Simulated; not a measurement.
Values are calculated unless marked as measured or tabulated.
Kinetic energies: the exact non-interacting value of the Kohn-Sham orbitals and orbital-free approximations, as 100 (|E| - |E exact|)/|E exact|, negative where the magnitude is too small. Species: Ra2+ [Rn]; Dy62+ [He] 2s2. Code: a radial shooting solver on a logarithmic mesh with Libxc functionals. Model: non-relativistic Kohn-Sham, exchange-only B88, spin-polarised, spherical densities, point nucleus. Every spin shell is full or empty, so the densities are truly spherical. Functionals are evaluated on that one density, not self-consistently.

functional,Ra2+,Dy62+
exact (hartree),23093.9,5342.08
Thomas-Fermi,-4.46,-11.31
von Weizsacker,-65.72,-13.86
TF + vW/5,+2.39,+5.92
LC94,+0.04,-1.67
revAPBEK,+0.19,-0.90
Perdew 92,-0.64,-1.72
Thakkar,-0.79,-1.52
Pearson,-0.79,-5.61
LKT,+15.36,+47.57
PG1,+11.96,+40.55

Time and hardware: of two timed runs behind this, the shorter needed 0.11 s of wall time and the longer 0.43 s, on one thread of Arm Neoverse N1. The hosts were shared with other jobs, which can slow a run.
